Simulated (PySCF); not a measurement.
From one molecule to another.

First species: C₃H₁₂OSi₂.
SMILES: `CC[Si@H]([SiH3])OC`

Second species: cyclopropylacetylene, C5H6.
Structure used (GFN2-xTB), in Å, numbered top down from 1:
```
atom  x, y, z in Å
C1     2.3871   -0.6448   -0.2753
C2     1.2762   -0.4468    0.1274
C3    -0.0536   -0.2023    0.5876
C4    -0.7783    1.0308    0.1143
C5    -1.1979   -0.3131   -0.3862
H6     3.3628   -0.8222   -0.6162
H7    -0.2289   -0.5267    1.6074
H8    -1.4148    1.5443    0.8194
H9    -0.2573    1.6875   -0.5659
H10   -0.9624   -0.5721   -1.4075
H11   -2.1274   -0.7321   -0.0310
```

Levels: wB97X-D/def2-SVPD for dipole moment, HOMO energy, LUMO energy, HOMO–LUMO gap, static isotropic polarisability and electronic spatial extent ⟨r²⟩ about the centre of nuclear charge; TDDFT wB97X-D/def2-SVPD for lowest singlet excitation; TDA wB97X-D/def2-SVPD for lowest triplet excitation (Tamm–Dancoff); GFN2-xTB for rotational constant A and rotational constant C. Geometries: GFN2-xTB. Each species is one conformer at its optimised geometry, gas phase, non-relativistic unless stated. Electronic properties by PySCF.

Dipoles, sizes and rotational constants follow the conformer. The torsions of the flexible species, by atom-mapped SMILES:
- `[CH3:1][CH2:2][Si@H:3]([SiH3:4])[O:5][CH3:6]`: C1–C2–Si3–Si4 173°, C2–Si3–O5–C6 -72°

Values for the first species:

- Dipole moment: 1.74 D
- HOMO energy: -9.37 eV
- LUMO energy: 1.77 eV
- HOMO–LUMO gap: 11.14 eV
- Lowest singlet excitation: 6.67 eV
- Lowest triplet excitation (Tamm–Dancoff): 6.10 eV
- Static isotropic polarisability: 97.0 au
- Electronic spatial extent ⟨r²⟩ about the centre of nuclear charge: 1232 bohr²
- Rotational constant A: 2.564 GHz
- Rotational constant C: 1.020 GHz

Estimate the same properties for the second species, and the change in each.

```
                                                         property       first      second  second less first
                                                    dipole moment      1.74 D      0.96 D            -0.78 D
                                                      HOMO energy    -9.37 eV    -9.11 eV           +0.26 eV
                                                      LUMO energy     1.77 eV     2.42 eV           +0.65 eV
                                                    HOMO–LUMO gap    11.14 eV    11.53 eV           +0.39 eV
                                        lowest singlet excitation     6.67 eV     6.40 eV           -0.27 eV
                         lowest triplet excitation (Tamm–Dancoff)     6.10 eV     5.48 eV           -0.62 eV
                                  static isotropic polarisability     97.0 au     55.9 au           -41.1 au
electronic spatial extent ⟨r²⟩ about the centre of nuclear charge  1232 bohr²   424 bohr²         -808 bohr²
                                            rotational constant A   2.564 GHz  15.878 GHz        +13.314 GHz
                                            rotational constant C   1.020 GHz   3.240 GHz         +2.220 GHz
```

On the first: No computed singlet falls in the visible range (750 to 380 nm, 1.65 to 3.26 eV); S1 lies 3.41 eV above its blue end. The dipole equals about 5.8 × 10⁻³⁰ C·m (1 D = 3.33564 × 10⁻³⁰ C·m).

On the second: A dipole of 0.96 D is allowed in Cs, and pure rotational transitions are dipole-allowed. No computed singlet falls in the visible range (750 to 380 nm, 1.65 to 3.26 eV); S1 lies 3.14 eV above its blue end.

Time and hardware: of two timed runs behind this (TDDFT wB97X-D/def2-SVPD; inputs of 11 to 18 atoms), the shorter took 18 s of wall time and the longer 88 s, on one thread (processor not recorded).
